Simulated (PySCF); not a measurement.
NICS in isomers of C8H8SSi.

NICS is the negative of the GIAO shielding at a point without a nucleus: at the ring centre (0) and 1 Å above and below it (1); zz is the component along the ring normal. Level: GIAO PBE0/pcSseg-1 (PySCF, non-relativistic, gas phase) on the GFN2-xTB geometries, one conformer each. Atom numbers follow the mapped SMILES.

Task: Order these rings by mean NICS(1)zz, lowest (most negative) first (ppm).
A. ring C3–C4–C5–C6–C7–C8 in `[CH:1]#[C:2][c:3]1[cH:4][cH:5][cH:6][cH:7][c:8]1[S:9][SiH3:10]`
B. ring C5–C6–C7–C8–S9 in `[CH:1]1=[CH:2][SiH2:3][C:4]([c:5]2[cH:6][cH:7][cH:8][s:9]2)=[CH:10]1`
C. ring C2–C3–C4–C5–C6–C7 in `[SH:1][c:2]1[cH:3][cH:4][cH:5][c:6]2[c:7]1[CH:8]=[CH:9][SiH2:10]2`

Result: A (-26.2), C (-23.0), B (-21.5).

```csv
SMILES,ring,NICS(0),NICS(1),NICS(1)zz,HOMA,rms pucker (Å),ring atoms with four or more neighbours
C#Cc1ccccc1S[SiH3],6-membered carbocycle; formal bonds all aromatic,-8.3,-10.8,-26.2,0.99,0.00,0
Sc1cccc2c1C=C[SiH2]2,6-membered carbocycle; formal bonds all aromatic,-6.8,-9.7,-23.0,0.98,0.00,0
C1=C[SiH2]C(c2cccs2)=C1,5-membered ring with S; formal bonds all aromatic,-10.5,-9.7,-21.5,0.80,0.00,0
```

NICS(0) gives another order. The isotropic NICS(1) ties some rings at the printed digit and otherwise keeps the order. HOMA uses Krygowski's 1993 parameters. NICS(1) and NICS(1)zz are means over the two faces.

Timing: 3 timed runs behind this (PBE0/pcSseg-1 NMR shielding; inputs of 18 atoms) needed 46 s to 2.5 min of wall time each, on one thread of various Arm Neoverse and Intel Xeon processors. The hosts were shared with other jobs, which can slow a run.
